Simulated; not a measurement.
Consider the redistribution: `[CH3][Zn][CH2]Cl` + `[SiH3][NH][GeH3]` → `Cl[CH2][ZnH]` + `C[SiH2][NH][GeH3]`.

Calculated with an electronic-structure code (gas phase, PBE0-D4/def2-TZVP geometries, no zero-point term in ΔE). CBS: MP2 limit from def2 TZ/QZ plus the TZ coupled-cluster correction, frozen cores. For Ge outer-core shells are correlated without core-valence functions, which leaves a few kJ/mol of doubt a bond. Scalar relativity is left out up to krypton. Each species was taken in one conformer, which may not be the lowest.

| species | CCSD(T)/CBS(def2) energy (Eh) |
| --- | --- |
| `[CH3][Zn][CH2]Cl` | -2317.26295 |
| `[SiH3][NH][GeH3]` | -2424.11992 |
| `Cl[CH2][ZnH]` | -2277.98947 |
| `C[SiH2][NH][GeH3]` | -2463.39859 |

Q: Work out ΔE.

A: ΔE = (-2277.98947) + (-2463.39859) − (-2317.26295) − (-2424.11992) = -0.00519 Eh = -3.3 kcal/mol.

Largest T1 diagnostic among the species: 0.014.

In def2-TZVPP, CCSD(T) changes the Hartree–Fock value by +1.7 kcal/mol (the triples alone add +0.2 kcal/mol) and MP2 by +2.6 kcal/mol. The D4 term adds −1.0 kcal/mol with B3LYP and −0.6 kcal/mol with PBE0; it sums over pairs of atoms, weighted by their polarisabilities, and B3LYP, whose exchange is more repulsive, gets the larger term.

B3LYP here is the variant with VWN-RPA as its local correlation; programs differ in this.

Wall-clock times of runs on species here (6 to 13 atoms): PBE0-D4/def2-TZVPP single point (4 runs), 2.5 to 5.5 s each; CCSD(T)/def2-TZVPP single point (2 runs), 81 s to 4.4 min each. They ran on 2 to 4 threads of Arm Neoverse N1 or Arm Neoverse V2 (where recorded). Some hosts were shared, and the program was a development build.
